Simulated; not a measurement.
Results of a calculation; reference values are marked as such.
All-electron atom: Os+ in [Xe] 4f14 5d6 6s1 (the NIST ground configuration).

Code: a radial shooting solver on a logarithmic mesh with Libxc functionals. Model: Dirac Kohn-Sham, PBE, spin-unpolarised, spherical densities, finite nucleus; open shells fill j = l - 1/2 first; Fermi nuclear charge, rms radius 5.4126 fm.

Energy parts (Ry):
| part | energy |
|---|---|
| total | -34556.6469 |
| kinetic | 39205.4828 |
| electron-nucleus | -86528.3106 |
| Hartree | 13447.4181 |
| exchange-correlation | -681.2372 |

Orbitals (lengths in bohr, moments of r in powers of bohr; r(90%) holds 90 % of the orbital's charge):
| orbital | occ. | eigenvalue (Ry) | r(90%) | <r^2> | <1/r> |
|---|---|---|---|---|---|
| 1s1/2 | 2 | -5420.009 | 0.0323 | 0.0004336 | 90.41 |
| 2s1/2 | 2 | -943.7717 | 0.116 | 0.006586 | 22.09 |
| 2p1/2 | 2 | -903.8117 | 0.102 | 0.004685 | 22.06 |
| 2p3/2 | 4 | -791.2749 | 0.113 | 0.005880 | 18.31 |
| 3s1/2 | 2 | -220.0429 | 0.284 | 0.04290 | 8.111 |
| 3p1/2 | 2 | -202.1199 | 0.276 | 0.03926 | 8.027 |
| 3p3/2 | 4 | -177.5791 | 0.297 | 0.04577 | 7.055 |
| 3d3/2 | 4 | -147.4837 | 0.270 | 0.03533 | 6.951 |
| 3d5/2 | 6 | -142.1676 | 0.276 | 0.03711 | 6.724 |
| 4s1/2 | 2 | -46.87396 | 0.620 | 0.2106 | 3.417 |
| 4p1/2 | 2 | -39.34370 | 0.634 | 0.2163 | 3.308 |
| 4p3/2 | 4 | -33.57969 | 0.682 | 0.2505 | 2.970 |
| 4d3/2 | 4 | -21.20730 | 0.722 | 0.2697 | 2.760 |
| 4d5/2 | 6 | -20.13957 | 0.739 | 0.2823 | 2.680 |
| 4f5/2 | 6 | -4.48513 | 0.902 | 0.3769 | 2.257 |
| 4f7/2 | 8 | -4.27899 | 0.917 | 0.3885 | 2.225 |
| 5s1/2 | 2 | -7.27457 | 1.45 | 1.141 | 1.347 |
| 5p1/2 | 2 | -4.95585 | 1.60 | 1.372 | 1.218 |
| 5p3/2 | 4 | -4.05987 | 1.75 | 1.637 | 1.097 |
| 5d3/2 | 4 | -1.07305 | 2.70 | 3.530 | 0.7626 |
| 5d5/2 | 2 | -0.99362 | 2.81 | 3.822 | 0.7326 |
| 6s1/2 | 1 | -0.95983 | 4.08 | 8.798 | 0.4553 |
| 6p1/2 | 0 | -0.56890 | 5.21 | 14.01 | 0.3582 |
| 6p3/2 | 0 | -0.50106 | 5.68 | 16.73 | 0.3251 |

The highest occupied level is 6s1/2 at -13.059 eV. Summed over all electrons, <r^2> = 52.89 bohr^2, which gives a Langevin (diamagnetic) susceptibility term of -41.9 x 10^-6 cm^3/mol. The density falls to 0.001 e/bohr^3 at r = 4.16 bohr.

Time and hardware: the calculation behind this took 0.19 s (wall time) on one thread (processor not recorded).
